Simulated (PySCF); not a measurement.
CH$_{2}$BF$_{3}$O (SMILES OBC(F)(F)F), singlet, at a GFN2-xTB geometry; CASSCF(4,3)/STO-3G in PySCF.

This input is right and runs as meant.

Input for PySCF:
```python
from pyscf import gto, scf, mcscf
import numpy

mol = gto.Mole()
mol.atom = '''
    B    -0.46527285    0.76691455    0.96846317
    C    -0.05345617   -0.37967231   -0.13021566
    F    -1.08875824   -0.81295197   -0.87790493
    F     0.50259937   -1.48052429    0.41526395
    F     0.86570105    0.09034274   -1.01868338
    H    -1.24438412    0.52056097    1.80005278
    O     0.08143142    1.95078598    0.90684538
    H     0.72415441    2.14481403    0.21608149
'''
mol.basis = 'sto-3g'
mol.verbose = 4
mol.build()

mf = scf.RHF(mol)
mf.kernel()
mc = mcscf.CASSCF(mf, 3, 4)
mc.fix_spin_(ss=0.0)
mc.kernel()
occ = numpy.linalg.eigvalsh(mc.fcisolver.make_rdm1(mc.ci, mc.ncas, mc.nelecas))[::-1]
ss = mc.fcisolver.spin_square(mc.ci, mc.ncas, mc.nelecas)[0]
print('natural occupations', occ.round(4), ' <S^2>', round(ss, 4))
```

It converges to -430.97165 Eh.

Edit:
```diff
 mf.kernel()
-mc = mcscf.CASSCF(mf, 3, 4)
+mc = mcscf.CASSCF(mf, 4, 3)
 mc.fix_spin_(ss=0.0)
```

Problem. What does the program do after this edit?

Solution. The numbers of orbitals and electrons are swapped; PySCF takes orbitals first. The run stops with an error: `AssertionError`.

Edit:
```diff
 mc.fix_spin_(ss=0.0)
+mc.max_cycle_macro = 1
 mc.kernel()
```

Problem. What does the program do after this edit?

Solution. max_cycle_macro is too small. The run doesn't converge: `1-step CASSCF not converged,   1 macro (  7 JK   2 micro) steps`.

Edit:
```diff
 mf.kernel()
-mc = mcscf.CASSCF(mf, 3, 4)
+mc = mcscf.CASSCF(mf, 33, 4)
 mc.fix_spin_(ss=0.0)
```

Problem. What happens when this is run?

Solution. The active space reaches past the basis. The run stops with an error: `AssertionError`.
